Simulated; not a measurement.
The ytterbium ion Yb3+, configuration [Kr] 4d10 4f13 5s2 5p5.5 5d0.5 (fractional occupations, a model configuration).

Calculated with a radial shooting solver on a logarithmic mesh with Libxc functionals: Dirac Kohn-Sham, BLYP, spin-unpolarised, spherical densities, finite nucleus; open shells fill j = l - 1/2 first; Fermi nuclear charge, rms radius 5.3108 fm.

Energy parts (eV):
| part | energy |
|---|---|
| total | -382945.59 |
| kinetic | 425336.06 |
| electron-nucleus | -948550.93 |
| Hartree | 148279.92 |
| exchange-correlation | -8010.65 |

Orbitals (lengths in bohr, moments of r in powers of bohr):
orbital,occ.,eigenvalue (eV),<r>,small-component weight
1s1/2,2,-61191.60,0.01966,6.90e-02
2s1/2,2,-10390.87,0.08275,1.55e-02
2p1/2,2,-9914.479,0.06872,1.55e-02
2p3/2,4,-8867.154,0.07622,1.42e-02
3s1/2,2,-2369.398,0.2163,5.03e-03
3p1/2,2,-2158.791,0.2061,4.97e-03
3p3/2,4,-1936.536,0.2201,4.58e-03
3d3/2,4,-1577.395,0.1935,4.47e-03
3d5/2,6,-1528.834,0.1978,4.36e-03
4s1/2,2,-494.3157,0.4875,1.63e-03
4p1/2,2,-409.0311,0.4952,1.54e-03
4p3/2,4,-358.5798,0.5275,1.40e-03
4d3/2,4,-218.1399,0.5522,1.21e-03
4d5/2,6,-208.9348,0.5636,1.17e-03
5s1/2,2,-86.6899,1.184,3.40e-04
5p1/2,2,-62.8230,1.317,2.73e-04
5p3/2,3.5,-56.0851,1.418,2.37e-04
4f5/2,6,-37.9388,0.7230,7.45e-04
4f7/2,7,-36.5377,0.7365,7.27e-04
5d3/2,0.5,-26.1502,2.023,1.13e-04
5d5/2,0,-25.5755,2.068,1.08e-04
6s1/2,0,-25.0032,2.889,6.59e-05
6p1/2,0,-19.5702,3.326,5.22e-05
6p3/2,0,-18.4771,3.499,4.88e-05

The highest occupied level is 5d3/2 at -26.150 eV. The density falls to 0.001 e/bohr^3 at r = 3.24 bohr. The electron density at the nucleus is 1.027e+06 e/bohr^3.

Time and hardware: the calculation behind this took 0.19 s on one thread (processor not recorded).
